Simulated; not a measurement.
WO2(SMe)2 (C2H6O2S2W) was relaxed with r2SCAN-D4 (def2-SVP, def2-SVPD) in these states: charge +1 doublet, charge -1 doublet, neutral singlet. The geometries follow in no particular order.

In the def2 sets W takes a core potential; there is no spin–orbit coupling.

A:

| atom | x (Å) | y (Å) | z (Å) |
| --- | --- | --- | --- |
| W1 | -1.4511 | -0.5969 | 0.1049 |
| O2 | -3.1085 | -0.9902 | 0.1602 |
| O3 | -0.4821 | -1.9637 | 0.4263 |
| S4 | -1.0297 | 1.1557 | 1.6535 |
| C5 | 0.6003 | 0.8520 | 2.3910 |
| H6 | 0.4136 | 0.4459 | 3.4007 |
| H7 | 1.0838 | 1.8353 | 2.4961 |
| H8 | 1.2195 | 0.1551 | 1.8130 |
| S9 | -0.9570 | 0.3460 | -2.0204 |
| C10 | 0.6947 | -0.2293 | -2.5044 |
| H11 | 1.2084 | 0.6350 | -2.9538 |
| H12 | 0.5382 | -0.9869 | -3.2927 |
| H13 | 1.2697 | -0.6580 | -1.6743 |

B:

```xyz
13

W     0.6457   -1.4905    0.4507
O     1.5061   -2.9222    0.8450
O    -1.0508   -1.6466    0.7013
S     0.9722   -1.0525   -1.8207
C    -0.5065   -0.0301   -2.2102
H    -1.4245   -0.5700   -1.9407
H    -0.4830    0.1478   -3.2936
H    -0.4699    0.9371   -1.6910
S     1.4214    0.2021    1.8616
C     0.0439    1.4176    1.7747
H     0.0774    1.9739    0.8278
H     0.1942    2.1195    2.6063
H    -0.9263    0.9139    1.8889
```

C:

```xyz
13

W    -0.351   -1.959   -0.564
O    -1.953   -2.559   -0.945
O     0.929   -3.149   -0.702
S    -0.242   -0.874    1.590
C     1.175    0.302    1.578
H     1.218    0.851    0.627
H     2.118   -0.247    1.707
H     1.055    1.009    2.414
S     0.096    0.050   -1.825
C    -0.864    1.433   -1.078
H    -0.818    1.390    0.019
H    -1.917    1.366   -1.386
H    -0.446    2.387   -1.436
```

Problem. Judge from the bond lengths which geometry belongs to which state (an estimate).

Solution. A is the charge +1 doublet (W1–S9 2.377 Å, W1–S4 2.376 Å, W1–O2 1.704 Å); B is the neutral singlet (W1–S9 2.336 Å, W1–S4 2.336 Å, W1–O2 1.716 Å); C is the charge -1 doublet (W1–S9 2.414 Å, W1–S4 2.414 Å, W1–O2 1.753 Å).

At r2SCAN-D4/def2-SVPD the highest occupied level of the relaxed charge -1 doublet lies above zero (up to 0.04 eV). By energy differences its removal costs 1.63 eV (each at its own geometry, to the charge 0 singlet, at PBE0-D4/def2-TZVPD).

Wall times with 13 atoms in the input: r2SCAN-D4/def2-SVPD relaxation, 1.9 min on one NVIDIA H100 GPU, with 2 threads; r2SCAN-D4/def2-SVP relaxation (2 runs), 2.9 to 3.3 min each on 2 threads. They ran on 2 threads of AMD EPYC 7R13, plus one NVIDIA H100 GPU for one of the runs. Launch command of the longest: `dft run in.yaml --threads 2 --pin off --events-out ev --progress --plain --max-ram 32768MiB --backend cpu`. The times give a sense of scale, and aren't a controlled comparison. The hosts and some GPUs were shared, so the times are rough. The program was a development build.
